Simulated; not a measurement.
Cartesian coordinates in Å:
```
C 1.166 -1.367 2.104
C 0.455 -0.591 1.517
Ge -0.638 0.607 0.523
Si -0.160 0.314 -1.791
H 1.791 -2.049 2.633
H -0.324 2.036 0.994
H -2.106 0.288 0.847
H -0.449 -1.088 -2.186
H 1.271 0.616 -2.046
H -1.006 1.234 -2.596
```

The species carries charge 0 and has multiplicity 1.

(1) List the r2SCAN/def2-TZVPP orbital energies in eV (the Gaussian-basis code of the program). (Estimate.)

Answers

(1) Computed: Occupied: -10834.44, -1791.15, -1349.55, -1199.59, -1199.59, -1199.59, -273.19, -273.08, -167.72, -141.65, -117.43, -117.39, -117.39, -96.51, -96.49, -96.49, -30.73, -30.69, -30.67, -30.63, -30.62, -19.47, -15.41, -13.88, -13.12, -9.98, -9.41, -8.97, -8.74, -8.12, -7.17, -6.90. Lowest empty: -0.68, -0.62, -0.23, 0.19, 0.26, 1.15, 1.35, 2.06.
